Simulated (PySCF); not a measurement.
# Computed properties of Ga(H)(F)2(NH3) (F2GaH4N), SMILES N.[F][GaH][F] (of its parts, which are bonded in the computed structure), neutral, multiplicity 1

Ga(H)(F)2(NH3) (F2GaH4N), SMILES N.[F][GaH][F] (of its parts, which are bonded in the computed structure), neutral, multiplicity 1. Geometry: ωB97X-D3(BJ)/def2-SVP. Other conformers were not sampled. All values are computed for the isolated molecule unless a solvent is named; none is compared with measurement here.

**Structure.** The optimised structure has Cs symmetry. All 18 harmonic modes at ωB97X-D3(BJ)/def2-SVP (PySCF) are real, so it is a minimum.

**Vibrations.** The strongest infrared lines (harmonic, unscaled, degenerate partners summed) lie at 1190 cm⁻¹ (206 km/mol, H 82 %, N 18 %), 2062 cm⁻¹ (138 km/mol, H 99 %), 697 cm⁻¹ (131 km/mol, F 61 %, Ga 27 %, H 11 %). The softest mode is at 122 cm⁻¹ and the zero-point energy is 31.6 kcal/mol.

**Electronic structure.** r2SCAN/def2-TZVP (PySCF) places the frontier levels at -7.74 and -0.34 eV, a gap of 7.40 eV, and gives a dipole moment of 5.87 D and a mean polarisability of 35.9 bohr³. PBE/def2-TZVP (PySCF) at the same geometry gives -7.35 and -1.08 eV, so its gap is 1.13 eV narrower. An orbital gap is neither the optical nor the fundamental gap.

**Excitations.** TDDFT-CAM-B3LYP/def2-SVPD (PySCF) has S1 at 8.01 eV (155 nm, f = 0.126, bright); the most intense of the 10 singlets computed lies at 9.32 eV (f = 0.20). T1 (TDA) is at 7.45 eV. TDDFT-PBE/def2-SVPD (PySCF) puts S1 at 6.35 eV. No vertical singlet excitation falls in the visible range (under 3.1 eV).

**NMR.** GIAO shifts at KT2/pcSseg-1 (PySCF) (non-relativistic, atoms alike by connectivity averaged): ¹H from 2.2 to 5.1 ppm against TMS; ¹⁹F at -201.2 ppm against CFCl3.
